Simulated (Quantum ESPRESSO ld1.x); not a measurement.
The astatine ion At5+, configuration [Hg] (the NIST ground configuration). Calculated with ld1.x of Quantum ESPRESSO 7.5: Dirac Kohn-Sham, LDA (Slater exchange, VWN5 correlation), spin-unpolarised, spherical densities, point nucleus.

Spin-orbit splittings of the eigenvalues, e(l+1/2) - e(l-1/2), with zeta = 2 splitting/(2l+1) and mean radii in bohr:

[
 {"shell": "2p", "occ.": "6", "splitting (eV)": "2598", "zeta (eV)": "1732", "<r> j=l-1/2": "0.05197", "<r> j=l+1/2": "0.06127"},
 {"shell": "3p", "occ.": "6", "splitting (eV)": "585.6", "zeta (eV)": "390.4", "<r> j=l-1/2": "0.1560", "<r> j=l+1/2": "0.1729"},
 {"shell": "3d", "occ.": "10", "splitting (eV)": "123.2", "zeta (eV)": "49.28", "<r> j=l-1/2": "0.1498", "<r> j=l+1/2": "0.1549"},
 {"shell": "4p", "occ.": "6", "splitting (eV)": "146.5", "zeta (eV)": "97.69", "<r> j=l-1/2": "0.3633", "<r> j=l+1/2": "0.3986"},
 {"shell": "4d", "occ.": "10", "splitting (eV)": "27.32", "zeta (eV)": "10.93", "<r> j=l-1/2": "0.4001", "<r> j=l+1/2": "0.4112"},
 {"shell": "4f", "occ.": "14", "splitting (eV)": "6.504", "zeta (eV)": "1.858", "<r> j=l-1/2": "0.4148", "<r> j=l+1/2": "0.4207"},
 {"shell": "5p", "occ.": "6", "splitting (eV)": "30.24", "zeta (eV)": "20.16", "<r> j=l-1/2": "0.8324", "<r> j=l+1/2": "0.9175"},
 {"shell": "5d", "occ.": "10", "splitting (eV)": "4.062", "zeta (eV)": "1.625", "<r> j=l-1/2": "1.085", "<r> j=l+1/2": "1.118"}
]

Run time: the calculation behind this took 1.1 s on one thread (processor not recorded).
